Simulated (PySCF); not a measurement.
Isomers of C2H10N2Si. The calculation used PySCF, PBE0-D3(BJ)/def2-SVP geometry optimisation, gas phase. One conformer each; no zero-point energy, no entropy. No frequencies were run at this level. Point groups hold within 0.08 Å.

Question: Rank from lowest to highest electronic energy at this level (kcal/mol).
A. `[CH3:1][NH:2][SiH2:3][NH:4][CH3:5]` with C1–N2–Si3–N4 147°, N2–Si3–N4–C5 145°
B. `[CH3:1][N:2]([CH3:3])[SiH2:4][NH2:5]` with C1–N2–Si4–N5 148°, N2–Si4–N5–H -63° and 144°
C. `[CH3:1][CH2:2][NH:3][SiH2:4][NH2:5]` with C1–C2–N3–Si4 -92°, C2–N3–Si4–N5 -151°, N3–Si4–N5–H -151° and 61°

Answer: C (0.0), B (6.4), A (9.7).

```json
{"SMILES": "CCN[SiH2]N", "E (Eh)": "-480.69895", "E rel (kcal/mol)": "0.0", "dipole (D)": "1.05", "point group": "C1", "A, B, C (MHz)": "11940, 1698, 1617"}
{"SMILES": "CN(C)[SiH2]N", "E (Eh)": "-480.68881", "E rel (kcal/mol)": "6.4", "dipole (D)": "1.06", "point group": "C1", "A, B, C (MHz)": "6414, 2653, 2100"}
{"SMILES": "CN[SiH2]NC", "E (Eh)": "-480.68355", "E rel (kcal/mol)": "9.7", "dipole (D)": "1.33", "point group": "C2", "A, B, C (MHz)": "14225, 1662, 1580"}
```

Timing: 3 timed runs behind this (PBE0-D3(BJ)/def2-SVP geometry optimisation; inputs of 15 atoms) needed 53 to 70 s of wall time each, on one thread of Arm Neoverse N1 or Intel Xeon Platinum 8488C (where recorded). Some hosts were shared, so the times are rough.
